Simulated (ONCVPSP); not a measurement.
## Building the ONCV potential for hafnium (PBE, scalar-relativistic).

* Element: hafnium (Hf)
* Generator: ONCVPSP 4.0.1
* Type: optimised norm-conserving Vanderbilt (ONCV)
* Functional: PBE
* Relativity: scalar-relativistic
* Frozen core: [Kr] 4d10
* Valence charge: 26
* Reference configuration: 4f14 5s2 5p6 5d2.5 6s1.5
* Partial waves: 5s+6s: rc 1.80 bohr, ncon 4, nbas 8, qcut 6.4 1/bohr, 2 projectors; 5p: rc 1.45 bohr, ncon 3, nbas 6, qcut 6.8 1/bohr, 2 projectors, debl 3.4 Ha; 5d: rc 1.95 bohr, ncon 3, nbas 7, qcut 4.9 1/bohr, 1 projector; 4f: rc 0.95 bohr, ncon 4, nbas 9, qcut 18.7 1/bohr, 2 projectors, debl 2.4 Ha
* Local potential: polynomial inside 0.75 bohr (lpopt 2, dvloc0 4 Ha)
* Core correction: polynomial model core, fcfact 0.25

All-electron outer shells of the reference configuration (PBE, scalar-relativistic, ld1.x):

```tsv
shell	level (eV)	outermost node (bohr)	outermost maximum (bohr)
4d	-205.93	0.23	0.47
5s	-66.26	0.55	1.01
5p	-34.88	0.60	1.16
4f	-16.09	–	0.45
6s	-4.90	1.37	2.93
5d	-2.30	0.67	1.71
```

Calculated quality:

```
Cutoffs needed             : 148 Ha and 161 Ha (the cutoffs (Ha) at which the residual kinetic energy of the hardest occupied pseudo-wave falls to 1 and 0.1 mHa per electron)
Ghost test                 : no bound ghost flagged; GHOST(+) flagged for s at 33.7 eV, p at 253.5 eV
Largest excitation error   : -55 meV (all-electron minus pseudo) for 4f14 5s2 5p5 5d2 6s2, out of 4 test configurations
rms error of d²Exc/dni dnj : 4.45 mHa without and 1.88 mHa with the model core
```

Generation and tests took about 6.7 s on one core of a shared server CPU.
